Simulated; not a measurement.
Cost and result for the atomization energy of `[Cl][SnH]1[CH2]B[O]1` (9 atoms, 9 bonds).

```xyz
9

Cl   -2.8059    1.1541    0.5266
Sn   -0.4881    1.0939    0.3960
C     0.3537   -0.3015   -0.9795
B     0.6518   -1.1363    0.3598
O     0.1882   -0.5061    1.4604
H     0.0607    2.5723    1.0335
H    -0.3892   -0.7301   -1.6548
H     1.2068    0.0446   -1.5643
H     1.2219   -2.1909    0.4223
```

Total charge 0; spin multiplicity 1. Correlated methods include outer-core shells of Sn, which these sets cover unevenly. Sn: def2 effective core potential. All single points use the PBE0-D4/def2-TZVP geometry. Program: an electronic-structure code. All runs use 4 threads of a server CPU on a shared host. Times are those of one run each, without the atoms' runs, and a repeat can differ threefold. Electronic energies, without spin–orbit coupling; frozen cores. CCSD(T)/CBS adds CCSD(T) − MP2 in def2-TZVPP to the MP2 limit, and its time is that of the two runs behind it. T1 = 0.014. With those shells the extrapolation isn't a true limit. B3LYP takes the VWN-RPA correlation (the form of Gaussian; ORCA's B3LYP/G). HSE06 is the plane-wave form, built on full-range PBE exchange.

CCSD(T)/CBS is a level of theory with its own doubt, some kJ/mol a heavy atom from the limit and from the frozen cores, so smaller differences don't rank the functionals.

```csv
level,functions,wall time
BLYP-D4/def2-TZVPP,241,3.2 s
PBE-D4/def2-TZVPP (with forces),241,4.1 s
HSE06-D4/def2-TZVPP,241,4.7 s
r2SCAN-D4/def2-TZVPP (with forces),241,7 s
r2SCANh-D4/def2-TZVPP,241,7.5 s
B3LYP-D4/def2-TZVPP (with forces),241,8 s
PBE-QIDH/def2-TZVPP,241,8 s
B2PLYP/def2-TZVPP,241,8.5 s
CCSD(T)/def2-SVP,106,9 s
ωB97M-V/def2-TZVPP (with forces),241,16 s
MP2/def2-QZVPP,443,27 s
CCSD(T)/def2-TZVPP,241,3.1 min
CCSD(T)/CBS(def2),–,3.6 min
```

Q: What atomization energy does each give, and how far from CCSD(T)/CBS? (Best estimate.)

A: The calculation gave: 
```json
{"level": "BLYP-D4/def2-TZVPP", "atomization (kcal/mol)": "769.4", "difference from CCSD(T)/CBS": "-8.9", "per bond": "-1.0"}
{"level": "PBE-D4/def2-TZVPP (with forces)", "atomization (kcal/mol)": "791.2", "difference from CCSD(T)/CBS": "12.9", "per bond": "1.4"}
{"level": "HSE06-D4/def2-TZVPP", "atomization (kcal/mol)": "776.2", "difference from CCSD(T)/CBS": "-2.1", "per bond": "-0.2"}
{"level": "r2SCAN-D4/def2-TZVPP (with forces)", "atomization (kcal/mol)": "780.6", "difference from CCSD(T)/CBS": "2.3", "per bond": "0.3"}
{"level": "r2SCANh-D4/def2-TZVPP", "atomization (kcal/mol)": "774.3", "difference from CCSD(T)/CBS": "-4.0", "per bond": "-0.4"}
{"level": "B3LYP-D4/def2-TZVPP (with forces)", "atomization (kcal/mol)": "769.5", "difference from CCSD(T)/CBS": "-8.8", "per bond": "-1.0"}
{"level": "PBE-QIDH/def2-TZVPP", "atomization (kcal/mol)": "771.8", "difference from CCSD(T)/CBS": "-6.5", "per bond": "-0.7"}
{"level": "B2PLYP/def2-TZVPP", "atomization (kcal/mol)": "764.1", "difference from CCSD(T)/CBS": "-14.2", "per bond": "-1.6"}
{"level": "CCSD(T)/def2-SVP", "atomization (kcal/mol)": "726.4", "difference from CCSD(T)/CBS": "-51.9", "per bond": "-5.8"}
{"level": "ωB97M-V/def2-TZVPP (with forces)", "atomization (kcal/mol)": "776.7", "difference from CCSD(T)/CBS": "-1.6", "per bond": "-0.2"}
{"level": "MP2/def2-QZVPP", "atomization (kcal/mol)": "786.7", "difference from CCSD(T)/CBS": "8.4", "per bond": "0.9"}
{"level": "CCSD(T)/def2-TZVPP", "atomization (kcal/mol)": "755.0", "difference from CCSD(T)/CBS": "-23.3", "per bond": "-2.6"}
{"level": "CCSD(T)/CBS(def2)", "atomization (kcal/mol)": "778.3", "difference from CCSD(T)/CBS": "0.0", "per bond": "0.0"}
```

Leaving LDA and LC-ωPBE aside and taking each functional with its dispersion term where it has one, the values, not all of them listed here, spread over 44.0 kcal/mol, from BHLYP-D4 to PBE-D4. LDA lies +107.1 kcal/mol from PBE without D4, its usual overbinding. In def2-TZVPP, CCSD(T) changes the Hartree–Fock value by +194.9 kcal/mol (the triples alone add +15.1 kcal/mol) and MP2 changes it by +212.5 kcal/mol; breaking electron pairs costs correlation energy, which Hartree–Fock lacks. At CCSD(T), def2-SVP lies −51.9 kcal/mol from the extrapolated value and def2-TZVPP −23.3 kcal/mol: correlation converges slowly with the basis, and small sets miss more of it in the bonded molecule than in its fragments.

Spin–orbit coupling would lower the free Sn atoms strongly, and the atomization energy with them, by more than many differences here. For some Ge, Se and Sn compounds the MP2-based and the directly extrapolated limit differ by 10 to 25 kJ/mol.
